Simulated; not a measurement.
Reactions of `CC(C)CCC(C)(C)C`.

Calculated with an electronic-structure code (gas phase, PBE0-D4/def2-TZVP geometries, no zero-point term in ΔE). CCSD(T)/CBS is the MP2 limit (def2-TZVPP, def2-QZVPP) plus CCSD(T) − MP2 in def2-TZVPP, frozen cores. This one scheme is used for every species, atoms too. For atomizations the MP2-based limit and the directly extrapolated one differ by several kJ/mol either way, and by 10 to 25 for some Ge, Se and Sn compounds, so smaller differences from it don't rank the levels. DFT in def2-TZVPP. No spin–orbit coupling; open shells (•) take unrestricted orbitals. Spin–orbit coupling would lower the free atoms: a little for C. For Ga outer-core shells are correlated without core-valence functions, so the limit isn't a true one: a few kJ/mol of doubt a bond, and 10 to 20 or more in all where bonds break to atoms. Scalar relativity is left out up to krypton. One conformer a species, not always the lowest.

```csv
reaction,HF/CBS(def2) (eV),PBE0-D4 (eV),ωB97X-V (eV),CCSD(T)/CBS(def2) (eV)
`CC(C)CCC(C)(C)C` → `CC(C)CC(C)C(C)C`,0.18,0.14,0.14,0.16
`CC(C)CCC(C)(C)C` → `CC(C)CCC(C)C` + `[CH2]` (triplet),2.91,4.51,4.67,4.59
`CC(C)CCC(C)(C)C` → `CCC(C)C` + `C=C(C)C`,0.45,1.03,1.05,0.99
`CC(C)CCC(C)(C)C` + H₂ → `CCCCC(C)(C)C` + CH₄,-0.94,-0.70,-0.68,-0.65
`CC(C)CCC(C)(C)C` → `CC(C)C(C)(C)C(C)C`,0.46,0.20,0.20,0.17
`CC(C)CCC(C)(C)C` → 9 C• + 20 H•,91.73,121.26,120.55,120.42
`CC(C)CCC(C)(C)C` + `CC=O` → `CC(=O)CC(C)C` + `CC(C)(C)C`,-0.47,-0.40,-0.40,-0.37
`CC(C)CCC(C)(C)C` + H₂S → `CC(C)(C)CS` + `CC(C)C`,-0.02,0.00,0.03,0.04
`CC(C)CCC(C)(C)C` + `[OH][Ga]([F])[SH]` → `C[O][Ga]([F])[SH]` + `CCCCC(C)(C)C`,0.47,0.64,0.62,0.69
`CC(C)CCC(C)(C)C` + `[OH][GaH][OH]` → `CC(C)[O][GaH][OH]` + `CCC(C)(C)C`,0.24,0.35,0.33,0.39
```

Largest T1 diagnostic: 0.015, for `[OH][GaH][OH]`.

Wall-clock times of runs on species here (2 to 29 atoms): PBE0-D4/def2-TZVPP single point (21 runs), 0.05 to 21 s each on 2 to 6 threads, plus one NVIDIA H100 GPU for 11 of the runs; PBE0-D4/def2-TZVP vibrational analysis (9 runs), 0.15 to 95 s each on 2 to 4 threads, plus one NVIDIA H100 GPU for one of the runs. They ran on various AMD EPYC, Arm Neoverse and Intel Xeon processors (where recorded). Some hosts and some GPUs were shared with other jobs. The program was a development build.
